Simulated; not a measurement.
Ionisation ladder of rhenium, from Re I to Re VI. Each ion is in the ground configuration listed by NIST, and IE = E(next ion) - E(this ion). Method: Dirac Kohn-Sham, PBE, spin-unpolarised, spherical densities, point nucleus; open shells fill j = l - 1/2 first; computed with a radial shooting solver on a logarithmic mesh with Libxc functionals.

| species | configuration | E (hartree) | IE, Delta-SCF (eV) | -e(HOMO) (eV) | HOMO | IE, NIST (eV) | kind | error (eV) |
|---|---|---|---|---|---|---|---|---|
| Re I | [Xe] 4f14 5d5 6s2 | -16717.8420 | 9.160 | 4.806 | 5d5/2 | 7.834 | exp. | +1.327 |
| Re II | [Xe] 4f14 5d5 6s1 | -16717.5054 | 16.214 | 12.341 | 5d5/2 | 16.6 | semi-emp. | -0.386 |
| Re III | [Xe] 4f14 5d5 | -16716.9095 | 26.426 | 20.773 | 5d5/2 | 27 | theory | -0.574 |
| Re IV | [Xe] 4f14 5d4 | -16715.9384 | 39.758 | 33.386 | 5d3/2 | 39 | theory | +0.658 |
| Re V | [Xe] 4f14 5d3 | -16714.4773 | 53.165 | 46.303 | 5d3/2 | 52 | theory | +1.265 |
| Re VI | [Xe] 4f14 5d2 | -16712.5235 | 67.454 | 60.173 | 5d3/2 | 67 | theory | +0.454 |

Reference values: NIST Atomic Spectra Database (exp. = measured, semi-emp. = semi-empirical, theory = theoretical value adopted there). Errors are taken from the NIST values before rounding. The ionisation energy per charge of the ion left behind rises most, in proportion, at Re IV ([Xe] 4f14 5d4), from 8.809 to 9.940 eV. Spin polarisation and multiplet splitting are left out, so open shells lie too high by an amount that depends on their filling.

Beside tabulated values, note that spin-unpolarised runs miss the spin-polarisation part of the exchange energy of open shells.

Cost: 7 timed runs behind this needed 0.14 to 3 s of wall time each (median 0.18 s), on one thread (processor not recorded).
